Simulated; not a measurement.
Program: an electronic-structure code. Geometries: PBE0-D4/def2-TZVP. ΔE: electronic, gas phase. CCSD(T)/CBS adds triple-zeta CCSD(T) − MP2 to the extrapolated MP2 energy (def2 sets, frozen cores). Functionals use def2-TZVPP. HSE06 is defined as in plane-wave codes. For Ga outer-core shells are correlated without core-valence functions, which leaves a few kJ/mol of doubt a bond. Scalar relativity is left out up to krypton. Each species was taken in one conformer, which may not be the lowest.

Reaction (ligand exchange at a Ga–C bond): `C=CC#[C][GaH2]` + `O[SiH](S)Cl` → `S[SiH](Cl)[O][GaH2]` + `C#CC=C`

```
             level  ΔE (kJ/mol)
            B97M-V        -45.1
           PBE0-D4        -41.7
        r2SCANh-D4        -44.2
          HSE06-D4        -41.3
     CCSD/def2-SVP        -58.1
  CCSD(T)/def2-SVP        -56.7
SCS-MP2/def2-QZVPP        -48.2
    CCSD/CBS(def2)        -47.2
```

Q: What does CCSD(T)/CBS give? (An estimate is asked.)

A: the program gave: -46.1 kJ/mol. The listed levels differ from it by 1.0, 4.4, 1.9, 4.8, -12.0, -10.6, -2.1, -1.1 kJ/mol.

Largest T1 diagnostic among the species: 0.013.

At CCSD(T), def2-SVP lies −10.6 kJ/mol from the extrapolated value and def2-TZVPP +0.0 kJ/mol. The D4 term adds −6.3 kJ/mol with B3LYP and −3.5 kJ/mol with PBE0; it sums over pairs of atoms, weighted by their polarisabilities, and B3LYP, whose exchange is more repulsive, gets the larger term.

CCSD(T)/CBS has its own doubt, a few kJ/mol and more with outer-core shells, so smaller differences from it don't rank the levels.

B3LYP here is the variant with VWN-RPA as its local correlation; programs differ in this.

Wall times of runs on species here (7 to 10 atoms): PBE0-D4/def2-TZVPP single point (4 runs), 0.9 to 4.9 s each; r2SCANh-D4/def2-TZVPP single point (4 runs), 1.7 to 8 s each; PBE0-D4/def2-TZVP relaxation (4 runs), 6.5 s to 3 min each; PBE0-D4/def2-TZVP vibrational analysis (4 runs), 33 s to 2.6 min each. They ran on 2 to 4 threads of various Arm Neoverse and Intel Xeon processors. The hosts were shared, and the program was a development build.
